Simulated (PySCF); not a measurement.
Calculation: B3LYP-D3(BJ)/def2-TZVP // r2SCAN-D4/def2-SVP in PySCF 2.14.0. Gas-phase values, no solvent. B3LYP has the VWN-RPA correlation part, as in Gaussian. 

Reference species: [Ag(C2H4)(CN)] (neutral, multiplicity 1).

| Item | Result |
|---|---|
| dipole moment | 9.29 D |
| LUMO | -2.61 eV |

Changed species: [Ag(C2H4)(CH3)] (L = C2H4, X = CH3; the reference has L = C2H4, X = CN).

Problem. Predict the effect on the dipole moment and LUMO.

Solution. the dipole moment falls by 5.06 D, to 4.23 D; the LUMO increases by 0.93 eV, to -1.68 eV.
